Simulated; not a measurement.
Po+, 83 electrons, occupied as [Hg] 6p3.

Method: scalar-relativistic Kohn-Sham, r2SCAN, spin-polarised, spherical densities, finite nucleus; open shells are filled with parallel spins first (spin-orbit coupling, left out, can overturn this in heavy ions); meta-GGA in the generalised Kohn-Sham scheme; Fermi nuclear charge, rms radius 5.5628 fm; computed with a radial shooting solver on a logarithmic mesh with Libxc functionals.

Energy parts (eV):
total: -603761.04
kinetic: 686796.06
electron-nucleus: -1509880.76
Hartree: 230295.12
exchange-correlation: -10971.46

Orbitals (lengths in bohr, moments of r in powers of bohr):
| orbital | occ. | eigenvalue (eV) | <1/r> |
|---|---|---|---|
| 1s up | 1 | -93331.69 | 105.2 |
| 1s down | 1 | -93331.60 | 105.2 |
| 2s up | 1 | -16883.65 | 24.75 |
| 2s down | 1 | -16883.65 | 24.75 |
| 2p up | 3 | -14404.61 | 21.54 |
| 2p down | 3 | -14404.57 | 21.54 |
| 3s up | 1 | -4116.614 | 9.177 |
| 3s down | 1 | -4116.590 | 9.177 |
| 3p up | 3 | -3407.911 | 8.250 |
| 3p down | 3 | -3407.876 | 8.249 |
| 3d up | 5 | -2704.555 | 7.716 |
| 3d down | 5 | -2704.521 | 7.716 |
| 4s up | 1 | -971.3395 | 3.956 |
| 4s down | 1 | -971.2702 | 3.956 |
| 4p up | 3 | -738.2217 | 3.548 |
| 4p down | 3 | -738.1516 | 3.548 |
| 4d up | 5 | -473.5181 | 3.193 |
| 4d down | 5 | -473.4372 | 3.193 |
| 5s up | 1 | -183.5119 | 1.685 |
| 4f up | 7 | -183.4925 | 2.813 |
| 4f down | 7 | -183.3984 | 2.813 |
| 5s down | 1 | -183.2935 | 1.683 |
| 5p up | 3 | -117.2161 | 1.450 |
| 5p down | 3 | -117.0842 | 1.449 |
| 5d up | 5 | -42.6266 | 1.116 |
| 5d down | 5 | -42.2930 | 1.125 |
| 6s up | 1 | -26.4587 | 0.6275 |
| 6s down | 1 | -23.7978 | 0.6508 |
| 6p up | 3 | -14.2238 | 0.4861 |
| 6p down | 0 | -10.8524 | 0.4980 |

The highest occupied level is 6p up at -14.224 eV. Spin moment in Bohr magnetons: 3. For comparison, the ionisation energy in NIST's Atomic Spectra Database is 19 eV (semi-empirical). In exact Kohn-Sham theory the highest level is minus the ionisation energy, but local and semilocal functionals leave it too shallow, through self-interaction and a potential that decays too fast; potentials with the right tail come closer.

The calculation behind this needed 0.31 s on one thread (processor not recorded).
